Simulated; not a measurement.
Reactions of C₂H₉NSi₂, SMILES `C=C[SiH2]N[SiH3]`.

Computed with an electronic-structure code on PBE0-D4/def2-TZVP structures; ΔE is electronic, products minus reactants. CBS: MP2 limit from def2 TZ/QZ plus the TZ coupled-cluster correction, frozen cores. This one scheme is used for every species. For As, Br, Ge, Se outer-core shells are correlated without core-valence functions, which leaves a few kJ/mol of doubt a bond. Scalar relativity is left out up to krypton. Each species was taken in one conformer, which may not be the lowest.

```tsv
reaction	MP2/CBS(def2) (kcal/mol)	HF/CBS(def2) (kcal/mol)	CCSD(T)/CBS(def2) (kcal/mol)
`C=C[SiH2]N[SiH3]` + `N#CCCO` → `N#C[SiH2]N[SiH3]` + `C=CCCO`	-5.8	-3.6	-5.6
`C=C[SiH2]N[SiH3]` + NH₃ → `C=C[SiH2]N` + `N[SiH3]`	4.1	2.6	4.1
`C=C[SiH2]N[SiH3]` + H₂ → `C=C[SiH3]` + `N[SiH3]`	12.5	6.4	10.7
`C=C[SiH2]N[SiH3]` + `O[SiH](O)[CH2][GeH3]` → `C=C[SiH2][SiH](O)O` + `[SiH3]N[CH2][GeH3]`	46.6	46.5	43.8
`C=C[SiH2]N[SiH3]` + `[F][Al]([F])[O][SiH3]` → `[SiH3]N[SiH2]O[SiH3]` + `C=[CH][Al]([F])[F]`	5.1	5.0	4.5
`C=C[SiH2]N[SiH3]` + `B[SeH]` → `C=C[SiH3]` + `[SiH3]NB[SeH]`	-11.6	-11.4	-11.7
`C=C[SiH2]N[SiH3]` + `FBBr` → `C=C[SiH2]Br` + `FBN[SiH3]`	-20.4	-21.9	-20.2
`C=C[SiH2]N[SiH3]` + `NBO` → `NBO[SiH3]` + `C=C[SiH2]N`	-7.3	-10.3	-7.5
`C=C[SiH2]N[SiH3]` + `[AsH3]` → `[SiH3][AsH2]` + `C=C[SiH2]N`	6.6	9.5	6.5
`C=C[SiH2]N[SiH3]` + H₂S → `[SiH3]N[SiH2]S` + `C=C`	-15.4	-14.9	-14.8
```

Largest T1 diagnostic: 0.013, for `B[SeH]`.

Wall-clock times of runs on species here (2 to 14 atoms): PBE0-D4/def2-TZVP relaxation (27 runs), 0.15 s to 4 min each on 2 to 4 threads, plus one NVIDIA H100 GPU for 3 of the runs; PBE0-D4/def2-TZVP vibrational analysis (21 runs), 0.15 s to 5.3 min each on 2 to 4 threads. They ran on various AMD EPYC, Arm Neoverse and Intel Xeon processors (where recorded). Some hosts and some GPUs were shared, and the program was a development build.
